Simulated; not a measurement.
All-electron atom: Xe V in [Kr] 4d10 5s2 5p2. Calculated with a radial shooting solver on a logarithmic mesh with Libxc functionals: scalar-relativistic Kohn-Sham, XLYP, spin-polarised, spherical densities, point nucleus; open shells are filled with parallel spins first (spin-orbit coupling, left out, can overturn this in heavy ions).

Normalised radial functions P(r) = r R(r), r in bohr:

r	5s up	5d up
0.001654	0.0432	0.0000
0.00191	0.0486	0.0000
0.002206	0.0545	0.0000
0.002548	0.0610	0.0000
0.002942	0.0680	0.0000
0.003398	0.0755	0.0000
0.003924	0.0834	0.0001
0.004532	0.0917	0.0001
0.005234	0.1002	0.0001
0.006044	0.1086	0.0002
0.006981	0.1167	0.0003
0.008062	0.1240	0.0004
0.00931	0.1300	0.0006
0.01075	0.1340	0.0009
0.01242	0.1352	0.0013
0.01434	0.1328	0.0020
0.01656	0.1257	0.0029
0.01913	0.1129	0.0042
0.02209	0.0935	0.0061
0.02551	0.0667	0.0088
0.02946	0.0324	0.0126
0.03403	-0.0089	0.0178
0.0393	-0.0557	0.0250
0.04538	-0.1050	0.0345
0.05241	-0.1523	0.0469
0.06053	-0.1915	0.0628
0.0699	-0.2155	0.0825
0.08073	-0.2166	0.1059
0.09324	-0.1886	0.1324
0.1077	-0.1283	0.1605
0.1244	-0.0380	0.1877
0.1436	0.0726	0.2102
0.1659	0.1860	0.2231
0.1915	0.2781	0.2208
0.2212	0.3230	0.1978
0.2555	0.2991	0.1503
0.295	0.1980	0.0776
0.3407	0.0304	-0.0164
0.3935	-0.1708	-0.1224
0.4545	-0.3561	-0.2260
0.5249	-0.4711	-0.3095
0.6061	-0.4721	-0.3550
0.7	-0.3421	-0.3479
0.8085	-0.0990	-0.2820
0.9337	0.2078	-0.1603
1.078	0.5135	0.0051
1.245	0.7558	0.1956
1.438	0.8910	0.3878
1.661	0.9027	0.5559
1.918	0.8038	0.6741
2.215	0.6321	0.7228
2.558	0.4376	0.6960
2.955	0.2649	0.6046
3.412	0.1388	0.4729
3.941	0.0619	0.3292
4.551	0.0228	0.1986
5.256	0.0068	0.1026
6.07	0.0016	0.0449
7.01	0.0003	0.0163
8.096	0.0000	0.0047

5s up: eigenvalue -62.458 eV, 4 radial nodes at r = 0.0330, 0.131, 0.349, 0.849 bohr, <r> = 1.71 bohr, 90 % of the charge inside 2.44 bohr. 5d up (empty): eigenvalue -30.152 eV, 2 radial nodes at r = 0.333, 1.07 bohr, <r> = 2.52 bohr, 90 % of the charge inside 3.66 bohr.

The calculation behind this took 0.25 s (wall time) on one thread (processor not recorded).
